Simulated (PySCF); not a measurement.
Here is a job for PySCF.
```python
from pyscf import gto, scf, mcscf
import numpy

mol = gto.Mole()
mol.atom = '''
    B     0.62530495    0.10853760   -0.06797484
    F     1.43636938   -0.61845083   -0.87845974
    F     1.06491025    0.13680137    1.21229622
    Cl    0.21555542    1.75645668   -0.76116157
    C    -1.81157224   -0.07279091    0.83356903
    N    -0.82662113   -0.72348287   -0.03656042
    C    -0.61527648   -2.12566397    0.34070605
    H    -2.76198649   -0.60559080    0.80728613
    H    -1.42375816   -0.06394581    1.85056455
    H    -1.95102770    0.95526017    0.50588037
    H    -1.16363782   -0.68443827   -0.99910406
    H    -1.55393745   -2.67910670    0.31421718
    H    -0.20116156   -2.15452501    1.34693434
    H     0.10046555   -2.58015048   -0.34041373
'''
mol.basis = 'sto-3g'
mol.verbose = 3
mol.build()

mf = scf.RHF(mol)
mf.kernel()
mc = mcscf.CASSCF(mf, 2, 2)
mc.fix_spin_(ss=0.0)
mc = mc.newton()
mc.kernel()
occ = numpy.linalg.eigvalsh(mc.fcisolver.make_rdm1(mc.ci, mc.ncas, mc.nelecas))[::-1]
ss = mc.fcisolver.spin_square(mc.ci, mc.ncas, mc.nelecas)[0]
print('natural occupations', occ.round(4), ' <S^2>', round(ss, 4))
```

**Question.** What does this run give for the SCF-reference HOMO energy, SCF-reference Mulliken (on the basis functions themselves) charges in atom order, SCF-reference dipole moment, SCF-reference HOMO-LUMO gap, number of basis functions?

**Answer.** 
The SCF-reference HOMO energy is -9.08 eV and the SCF-reference Mulliken (on the basis functions themselves) charges in atom order is B1 0.58, F2 -0.27, F3 -0.26, Cl4 -0.41, C5 -0.09, N6 -0.31, C7 -0.09, H8 0.08, H9 0.10, H10 0.12, H11 0.25, H12 0.08, H13 0.10, H14 0.11. The SCF-reference dipole moment is 7.15 D and the SCF-reference HOMO-LUMO gap is 22.68 eV. The number of basis functions is 46.
